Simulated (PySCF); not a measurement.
Highest occupied level (eV) of eight compounds of closed-shell metals: PBE beside CAM-B3LYP, computed with PySCF for isolated molecules in the bases named; differences from unrounded values. The eight are the first of their class met in an unordered collection, after screening for sound electronic states; none was chosen by its value. Each molecule has one DFT geometry for both levels.

| molecule | basis | CAM-B3LYP | PBE | difference |
|---|---|---|---|---|
| Ga(H)2(OH)(MeCN) (C2H6GaNO), SMILES CC#N.[OH][GaH2] (of its parts, which are bonded in the computed structure), neutral, multiplicity 1 | def2-TZVP | -8.77 | [?] | [?] |
| Al(AsH2)(OH)2 (AlAsH4O2), SMILES [Al]([AsH2])([OH])[OH] | def2-TZVP | -8.57 | [?] | [?] |
| Ga(H)(Cl)2(NH3) (Cl2GaH4N), SMILES N.[Cl][GaH][Cl] (of its parts, which are bonded in the computed structure), neutral, multiplicity 1 | def2-TZVP | -9.61 | [?] | [?] |
| Ga(F)(Cl)(vinyl) (C2H3ClFGa), SMILES C=[CH][Ga]([F])[Cl] | def2-TZVP | -10.12 | -7.63 | 2.49 |
| Ga(H)(F)(Et) (C2H6FGa), SMILES [CH2]([GaH][F])C | def2-TZVP | -9.32 | -6.69 | 2.63 |
| Al(Cl)(OMe)(SeH) (CH4AlClOSe), SMILES C[O][Al]([Cl])[SeH] | def2-TZVP | -8.78 | -6.36 | 2.42 |
| Be(Me)(Et) (C3H8Be), SMILES [CH3][Be][CH2]C | def2-TZVP | -8.99 | -6.24 | 2.75 |
| Ga(All)(H)2 (C₃H₇Ga), SMILES C(=C)[CH2][GaH2] | def2-TZVP | -7.98 | -5.76 | 2.23 |

**Question.** Some entries are withheld; supply them. (An estimate is asked for; the answer gives what the named calculation found.)

**Answer.** 
- Ga(H)2(OH)(MeCN) (C2H6GaNO), SMILES CC#N.[OH][GaH2] (of its parts, which are bonded in the computed structure), neutral, multiplicity 1, PBE: -5.82
- Ga(H)2(OH)(MeCN) (C2H6GaNO), SMILES CC#N.[OH][GaH2] (of its parts, which are bonded in the computed structure), neutral, multiplicity 1, difference: 2.95
- Ga(H)(Cl)2(NH3) (Cl2GaH4N), SMILES N.[Cl][GaH][Cl] (of its parts, which are bonded in the computed structure), neutral, multiplicity 1, PBE: -6.89
- Ga(H)(Cl)2(NH3) (Cl2GaH4N), SMILES N.[Cl][GaH][Cl] (of its parts, which are bonded in the computed structure), neutral, multiplicity 1, difference: 2.72
- Al(AsH2)(OH)2 (AlAsH4O2), SMILES [Al]([AsH2])([OH])[OH], PBE: -6.32
- Al(AsH2)(OH)2 (AlAsH4O2), SMILES [Al]([AsH2])([OH])[OH], difference: 2.25

PBE lies below CAM-B3LYP in 0 and above it in 8 of the eight; the mean signed difference is 2.56 and the largest 2.95 eV.
